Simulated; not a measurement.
Reaction (cleavage of the B–Sn bond): `[BH2][SnH2][OH]` + `N=C(N)F` → `BNC(=N)F` + `[OH][SnH3]`

Gas-phase electronic energies from the program, PBE0-D4/def2-TZVP geometries. CCSD(T)/CBS adds triple-zeta CCSD(T) − MP2 to the extrapolated MP2 energy (def2 sets, frozen cores). Elements past krypton have def2 core potentials. For Sn outer-core shells are correlated without core-valence functions, which leaves a few kJ/mol of doubt a bond. One conformer a species, not always the lowest.

| species | CCSD(T)/CBS(def2) energy (Eh) |
| --- | --- |
| `[BH2][SnH2][OH]` | -316.96213 |
| `N=C(N)F` | -249.04648 |
| `BNC(=N)F` | -274.46558 |
| `[OH][SnH3]` | -291.59405 |

Problem. Work out ΔE.

Solution. ΔE = (-274.46558) + (-291.59405) − (-316.96213) − (-249.04648) = -0.05102 Eh = -32.0 kcal/mol.

Largest T1 diagnostic among the species: 0.014.

Leaving LDA and LC-ωPBE aside and taking each functional with its dispersion term where it has one, the values, not all of them listed here, spread over 2.5 kcal/mol, from B97M-V to revPBE-D4. LDA lies −3.0 kcal/mol from PBE without D4. From BLYP to BHLYP (50 % exact exchange), in def2-TZVPP and without D4, ΔE moves by −0.7 kcal/mol.

Wall-clock times of runs on species here (6 to 9 atoms): revPBE-D4/def2-TZVPP single point (4 runs), 0.65 to 2.4 s each; PBE0-D4/def2-TZVP vibrational analysis (4 runs), 21 s to 2.4 min each. They ran on 2 to 4 threads of Arm Neoverse V1 or Arm Neoverse V2. The hosts were shared with other jobs. The program was a development build.
